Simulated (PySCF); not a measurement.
# Pa⁷⁸⁺: fine-structure interval

Pa⁷⁸⁺ [Ne] 3s2 3p1 [3p1/2^1, M_J = 1/2] → Pa⁷⁸⁺ [Ne] 3s2 3p1 [3p3/2^1, M_J = 3/2], as a difference of total energies. Computed with PySCF 2.14 in an even-tempered Gaussian basis (17 s from 31 bohr⁻², ratio 2.4; 15 p from 41 bohr⁻², ratio 2.4; 4 d from 130 bohr⁻², ratio 2.6; 4 f from 200 bohr⁻², ratio 2.6), with the two-component X2C-1e Hamiltonian. Correlated levels: 1s2 frozen; the 50 highest virtual spinors dropped. "Screened" scales the spin-orbit matrix elements by Boettger's factors to mimic the two-electron term; Breit and QED terms are absent.

```json
{"method": "GHF (screened spin-orbit)", "fine-structure interval (cm⁻¹)": "8138100"}
{"method": "GMP2 (screened spin-orbit)", "fine-structure interval (cm⁻¹)": "8128300"}
{"method": "GHF (bare spin-orbit)", "fine-structure interval (cm⁻¹)": "8356800"}
```
